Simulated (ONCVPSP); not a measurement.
How hard is this Pu ONCV potential?

```json
{
 "Element": "Pu",
 "Generator": "ONCVPSP 4.0.1",
 "Type": "optimised norm-conserving Vanderbilt (ONCV)",
 "Functional": "PBEsol",
 "Relativity": "scalar-relativistic",
 "Frozen core": "[Xe] 4f14 5d10",
 "Valence charge": "16",
 "Reference configuration": "5f6 6s2 6p6 7s2",
 "Partial waves": "6s+7s: rc 1.90 bohr, ncon 4, nbas 7, qcut 5.1 1/bohr, 2 projectors; 6p: rc 2.70 bohr, ncon 3, nbas 7, qcut 6.1 1/bohr, 1 projector; d scattering state at 0.09 Ha: rc 2.25 bohr, ncon 3, nbas 7, qcut 3.9 1/bohr, 3 projectors, debl 3.2 Ha; 5f: rc 1.90 bohr, ncon 4, nbas 8, qcut 8.6 1/bohr, 2 projectors, debl 2.9 Ha",
 "Local potential": "polynomial inside 1.65 bohr (lpopt 5, dvloc0 0 Ha)",
 "Core correction": "polynomial model core, fcfact 0.5"
}
```

In the d channel the program set the typed energies aside and used 0.050, 3.250, 6.450 Ha.

**Question.** For each optimised wave give the share of its norm inside rc, the residual kinetic energy above qcut (Ha) and the cutoffs (Ha) for errors of 10, 1, 0.1 and 0.01 mHa per electron.

**Answer.**

```json
{"wave": "6s", "norm inside rc": "0.863", "residual KE": "5.7e-04", "10 mHa": "9.6", "1 mHa": "12.2", "0.1 mHa": "29.9", "0.01 mHa": "38.5"}
{"wave": "7s", "norm inside rc": "0.041", "residual KE": "1.9e-04", "10 mHa": "7.5", "1 mHa": "10.9", "0.1 mHa": "14.6", "0.01 mHa": "33.5"}
{"wave": "6p", "norm inside rc": "0.925", "residual KE": "1.6e-08", "10 mHa": "3.9", "1 mHa": "9.4", "0.1 mHa": "12.3", "0.01 mHa": "14.4"}
{"wave": "d projector 1", "norm inside rc": "0.415", "residual KE": "5.3e-05", "10 mHa": "3.8", "1 mHa": "5.2", "0.1 mHa": "7.1", "0.01 mHa": "34.1"}
{"wave": "d projector 2", "norm inside rc": "0.161", "residual KE": "5.6e-03", "10 mHa": "7.4", "1 mHa": "12.8", "0.1 mHa": "43.9", "0.01 mHa": "61.3"}
{"wave": "d projector 3", "norm inside rc": "0.115", "residual KE": "2.6e-01", "10 mHa": "12.0", "1 mHa": "18.4", "0.1 mHa": "56.1", "0.01 mHa": "94.5"}
{"wave": "5f", "norm inside rc": "0.801", "residual KE": "1.7e-05", "10 mHa": "26.7", "1 mHa": "31.1", "0.1 mHa": "34.4", "0.01 mHa": "44.4"}
{"wave": "f projector 2", "norm inside rc": "0.189", "residual KE": "2.0e-04", "10 mHa": "29.1", "1 mHa": "34.0", "0.1 mHa": "45.2", "0.01 mHa": "91.4"}
```

The occupied waves need 31 Ha and 34 Ha for 1 and 0.1 mHa. Note: no bound ghost flagged; GHOST(+) flagged for s at 63.5 eV. 1 of 4 tests not solved or not reliable.

Cost: the ONCVPSP run behind this took 5 s (wall time) on one thread (processor not recorded).
